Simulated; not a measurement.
Reactions of `C[O][In]([OH])[F]`.

Gas-phase electronic energies from the program, PBE0-D4/def2-TZVP geometries. CBS: MP2 limit from def2 TZ/QZ plus the TZ coupled-cluster correction, frozen cores. This one scheme is used for every species. Functionals use def2-TZVPP. def2 core potentials past Kr. For Br, In, Sb, Se outer-core shells are correlated without core-valence functions, which leaves a few kJ/mol of doubt a bond. Scalar relativity is left out up to krypton. Each species was taken in one conformer, which may not be the lowest.

```json
{"reaction": "`C[O][In]([OH])[F]` + `O[Si](F)(O[SiH3])O[SiH3]` → `C[O][In]([OH])[O][SiH3]` + `O[Si](F)(F)O[SiH3]`", "r2SCAN-D4 (kJ/mol)": "-6", "ωB97M-V (kJ/mol)": "-6", "ωB97X-V (kJ/mol)": "-5", "PBE0-D4 (kJ/mol)": "-5"}
{"reaction": "`C[O][In]([OH])[F]` + HBr → `C[O][In]([F])[Br]` + H₂O", "r2SCAN-D4 (kJ/mol)": "-109", "ωB97M-V (kJ/mol)": "-110", "ωB97X-V (kJ/mol)": "-107", "PBE0-D4 (kJ/mol)": "-115"}
{"reaction": "`C[O][In]([OH])[F]` + `BN=CC` → `C[O][In]([CH3])[F]` + `BN=CO`", "r2SCAN-D4 (kJ/mol)": "3", "ωB97M-V (kJ/mol)": "2", "ωB97X-V (kJ/mol)": "4", "PBE0-D4 (kJ/mol)": "-1"}
{"reaction": "`C[O][In]([OH])[F]` + `[NH2][SbH][CH2]S` → `C[O][In]([F])[SH]` + `[NH2][SbH][CH2]O`", "r2SCAN-D4 (kJ/mol)": "-21", "ωB97M-V (kJ/mol)": "-22", "ωB97X-V (kJ/mol)": "-21", "PBE0-D4 (kJ/mol)": "-25"}
{"reaction": "`C[O][In]([OH])[F]` + `CC(N)[SeH]` → `C[O][In]([NH2])[F]` + `CC(O)[SeH]`", "r2SCAN-D4 (kJ/mol)": "22", "ωB97M-V (kJ/mol)": "20", "ωB97X-V (kJ/mol)": "21", "PBE0-D4 (kJ/mol)": "21"}
{"reaction": "`C[O][In]([OH])[F]` + H₂O → `[OH][In]([OH])[F]` + CH₃OH", "r2SCAN-D4 (kJ/mol)": "-7", "ωB97M-V (kJ/mol)": "-9", "ωB97X-V (kJ/mol)": "-9", "PBE0-D4 (kJ/mol)": "-8"}
{"reaction": "`C[O][In]([OH])[F]` + `OCBCl` → `C[O][In]([OH])[OH]` + `FCBCl`", "r2SCAN-D4 (kJ/mol)": "34", "ωB97M-V (kJ/mol)": "32", "ωB97X-V (kJ/mol)": "33", "PBE0-D4 (kJ/mol)": "35"}
{"reaction": "`C[O][In]([OH])[F]` + CH₄ → `C[O][In]([CH3])[OH]` + H–F", "r2SCAN-D4 (kJ/mol)": "68", "ωB97M-V (kJ/mol)": "61", "ωB97X-V (kJ/mol)": "67", "PBE0-D4 (kJ/mol)": "56"}
{"reaction": "`C[O][In]([OH])[F]` → `[OH][InH][F]` + `C=O`", "r2SCAN-D4 (kJ/mol)": "114", "ωB97M-V (kJ/mol)": "105", "ωB97X-V (kJ/mol)": "111", "PBE0-D4 (kJ/mol)": "114"}
{"reaction": "`C[O][In]([OH])[F]` + H–F → `C[O][In]([F])[F]` + H₂O", "r2SCAN-D4 (kJ/mol)": "-27", "ωB97M-V (kJ/mol)": "-26", "ωB97X-V (kJ/mol)": "-28", "PBE0-D4 (kJ/mol)": "-24"}
```

Problem. Give the CCSD(T)/CBS values in the same order. (Best estimate.)

Solution. The program gave: -13, -111, 13, -14, 22, -4, 31, 55, 115, -21 kJ/mol.

Largest T1 diagnostic: 0.017, for `[OH][In]([OH])[F]`.

Wall times of runs on species here (2 to 14 atoms): PBE0-D4/def2-TZVPP single point (27 runs), 0.15 to 12 s each on 2 to 4 threads, plus one NVIDIA H100 GPU for one of the runs; wB97X-V/def2-TZVPP single point (27 runs), 0.4 to 27 s each on 2 to 4 threads, plus one NVIDIA H100 GPU for one of the runs; PBE0-D4/def2-TZVP relaxation (27 runs), 0.76 s to 6.1 min each on 2 to 4 threads, plus one NVIDIA H100 GPU for 4 of the runs; PBE0-D4/def2-TZVP vibrational analysis (21 runs), 0.8 s to 4.9 min each on 2 to 4 threads, plus one NVIDIA H100 GPU for one of the runs. They ran on various AMD EPYC, Arm Neoverse and Intel Xeon processors (where recorded). Some hosts and some GPUs were shared with other jobs. The program was a development build.
